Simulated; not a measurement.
Os3+, configuration [Xe] 4f14 5d3 6s2 (not the ground configuration). Method: Dirac Kohn-Sham, BP86, spin-unpolarised, spherical densities, point nucleus; open shells fill j = l - 1/2 first; computed with a radial shooting solver on a logarithmic mesh with Libxc functionals.

Unscreened Slater integrals over Kohn-Sham orbitals (cm^-1). Large and small components are both included. Empty in this configuration: 5d5/2.

| integral | value |
|---|---|
| F0(6s1/2,6s1/2) | 83320 |
| F0(6s1/2,5d3/2) | 96503 |
| G2(6s1/2,5d3/2) | 22937 |
| F0(6s1/2,5p3/2) | 101150 |
| G1(6s1/2,5p3/2) | 9659.5 |
| F0(6s1/2,4f7/2) | 108810 |
| G3(6s1/2,4f7/2) | 3923.9 |
| F0(6s1/2,5d5/2) | 95939 |
| G2(6s1/2,5d5/2) | 24426 |
| F0(5d3/2,5d3/2) | 130080 |
| F2(5d3/2,5d3/2) | 68424 |
| F0(5d3/2,5p3/2) | 145160 |
| F2(5d3/2,5p3/2) | 73806 |
| G1(5d3/2,5p3/2) | 90690 |
| G3(5d3/2,5p3/2) | 56306 |
| F0(5d3/2,4f7/2) | 166360 |
| F2(5d3/2,4f7/2) | 41137 |
| G3(5d3/2,4f7/2) | 13616 |
| G5(5d3/2,4f7/2) | 10763 |
| F0(5d3/2,5d5/2) | 128370 |
| F2(5d3/2,5d5/2) | 67494 |
| G2(5d3/2,5d5/2) | 67422 |
| G4(5d3/2,5d5/2) | 44930 |
| F0(5p3/2,5p3/2) | 168150 |
| F2(5p3/2,5p3/2) | 90924 |
| F0(5p3/2,4f7/2) | 206490 |
| F2(5p3/2,4f7/2) | 64607 |
| G2(5p3/2,4f7/2) | 25998 |
| G4(5p3/2,4f7/2) | 21620 |
| F0(5p3/2,5d5/2) | 142660 |
| F2(5p3/2,5d5/2) | 71713 |
| G1(5p3/2,5d5/2) | 86859 |
| G3(5p3/2,5d5/2) | 53935 |
| F0(4f7/2,4f7/2) | 360700 |
| F2(4f7/2,4f7/2) | 176590 |
| F4(4f7/2,4f7/2) | 111880 |
| F6(4f7/2,4f7/2) | 80807 |
| F0(4f7/2,5d5/2) | 162490 |
| F2(4f7/2,5d5/2) | 39095 |
| F4(4f7/2,5d5/2) | 18490 |
| G1(4f7/2,5d5/2) | 13799 |
| G3(4f7/2,5d5/2) | 12671 |
| G5(4f7/2,5d5/2) | 10049 |
| F0(5d5/2,5d5/2) | 126740 |
| F2(5d5/2,5d5/2) | 66687 |
| F4(5d5/2,5d5/2) | 44432 |

Timing: the run behind this took 0.23 s (wall time) on one thread (processor not recorded).
